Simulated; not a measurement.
C4H2F8 (`FC(F)C(F)(C(F)F)C(F)(F)F`). Total charge 0; spin multiplicity 1.

Z-matrix (Å, degrees):
```
C
F 1 1.353
C 1 1.540 2 108.5
F 1 1.340 2 107.6 3 119.3
H 1 1.093 2 108.8 3 -121.9
F 3 1.363 1 109.0 2 70.4
C 3 1.540 1 108.7 2 -45.8
C 3 1.544 1 111.0 2 -171.4
F 7 1.342 3 111.3 1 -171.6
F 7 1.350 3 109.9 1 -51.5
H 7 1.093 3 109.0 1 68.3
F 8 1.335 3 109.8 1 66.1
F 8 1.330 3 110.8 1 -53.2
F 8 1.323 3 111.4 1 -173.2
```

(1) What are the harmonic wavenumbers in cm⁻¹ at PBE0-D4/def2-TZVP (finite differences of forces, unscaled)? (Best estimate.)

(2) Is this a minimum?

(3) Give the ideal-gas thermochemistry at 298.15 K and 1 bar (rigid rotor, harmonic oscillator; point group C1, symmetry number 1).

(4) And at 400, 500, 600, 800 and 1000 K?

(5) Rotational constants (cm⁻¹)?

## Answers

(1) The calculation gave: 32, 67, 95, 159, 174, 194, 261, 264, 299, 332, 340, 384, 476, 532, 563, 590, 597, 682, 779, 826, 1039, 1104, 1134, 1160, 1182, 1201, 1236, 1243, 1271, 1311, 1382, 1387, 1412, 1433, 3110, 3114.

(2) Yes, all 36 modes are real.

(3) Zero-point energy 187.6 kJ/mol; H(298) − E = 218.8 kJ/mol; entropy 439.8 J/(mol·K), of which translation 175.1, rotation 127.3, vibration 137.5; G(298) − E = 87.7 kJ/mol. Modes under 100 cm⁻¹ are hindered rotations or soft bends, so the harmonic entropy is rough.

(4) 
```csv
T (K),H − E (kJ/mol),S (J/mol/K),G − E (kJ/mol)
400,237.4,493.4,40.1
500,258.6,540.6,-11.7
600,282.1,583.3,-67.9
800,333.7,657.4,-192.2
1000,389.7,719.7,-330.1
```

(5) 0.03616, 0.03269, 0.02378.

Wall-clock times of runs on this molecule (14 atoms): PBE0-D4/def2-TZVP relaxation, 30 s; PBE0-D4/def2-TZVP vibrational analysis, 2.5 min. They ran on one NVIDIA H100 GPU, with 4 threads of AMD EPYC 7R13. The hosts and some GPUs were shared, and the program was a development build.
